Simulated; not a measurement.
A geometry optimisation was started from the structure below. C2H8AlN, drawn as C[NH][AlH][CH3].

```xyz
12

N     -1.0996    -1.1053    -0.2077
Al     0.7424    -0.9862     0.3387
C      1.6305     0.7859     0.5535
C     -1.6612     0.2205    -0.4467
H     -1.1133    -1.6262    -1.1142
H      1.5711    -2.3211     0.6216
H      1.9818     0.8959     1.5999
H      0.9147     1.5997     0.3181
H      2.4976     0.8476    -0.1354
H     -1.6462     0.8199     0.4890
H     -1.0994     0.7518    -1.2466
H     -2.7184     0.1176    -0.7701
```
Charge 0, spin multiplicity 1.

Where does a relaxation with PBE0/def2-TZVP, restricted take it?

After 21 energy evaluations the energy has fallen by 14.7 kcal/mol and the intended bonds are there. The end point (Cs): minimum.

Final geometry:
Distances (Å): N1–Al2 1.773, N1–C4 1.446, N1–H5 1.010, Al2–C3 1.952, Al2–H6 1.589, C3–H7 1.095, C3–H8 1.093, C3–H9 1.095, C4–H10 1.093, C4–H11 1.097, C4–H12 1.097; angles (°): Al2–N1–C4 130.3, Al2–N1–H5 118.0, C4–N1–H5 111.6, N1–Al2–C3 121.3, N1–Al2–H6 115.1, C3–Al2–H6 123.6, Al2–C3–H7 110.7, Al2–C3–H8 113.5, Al2–C3–H9 110.7, H7–C3–H8 107.6, H7–C3–H9 106.4, H8–C3–H9 107.6, N1–C4–H10 110.0, N1–C4–H11 112.5, N1–C4–H12 112.5, H10–C4–H11 107.0, H10–C4–H12 107.0, H11–C4–H12 107.5.

Another start of this set ends 5.34 kcal/mol lower at this level (C[CH2][AlH][NH2]; Cs). Bonds are judged by distance (1.2 times the sum of covalent radii, 1.32 for bridging hydrogen, 1.5 where pieces are held stiffly; atoms across a flat four-ring of two O, N, S or halogen bridges, and doubly bridged s-block atoms, are not joined).
